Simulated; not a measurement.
Results at the PBE0-D4/def2-TZVP geometry: HOMO–LUMO gap (ωB97M-V/def2-TZVPP) 10.80 eV; HOMO energy (PBE/def2-TZVPP) -6.73 eV; size of the dipole moment (B3LYP/def2-TZVPP) 0.66 D.

Each molecule was computed in one conformer, which needn't be the lowest.

Task: Which molecule gave them?
A. `F[SiH]1CC1=S`
B. `C[SiH2][SiH2][SiH2]F`
C. `[SiH3]NCBCl`
D. `FC([SiH3])([SiH3])[SiH3]`

Result: B. The others give `[SiH3]NCBCl`: 10.00, -5.67, 1.69; `F[SiH]1CC1=S`: 7.59, -5.05, 2.03; `FC([SiH3])([SiH3])[SiH3]`: 12.11, -7.07, 1.19.

B3LYP here is the variant with VWN-RPA as its local correlation; programs differ in this.

Wall-clock time of a run on species here: PBE0-D4/def2-TZVP vibrational analysis, 2.2 min. It ran on 2 threads of Intel Xeon Platinum 8488C. Shared host; development build.
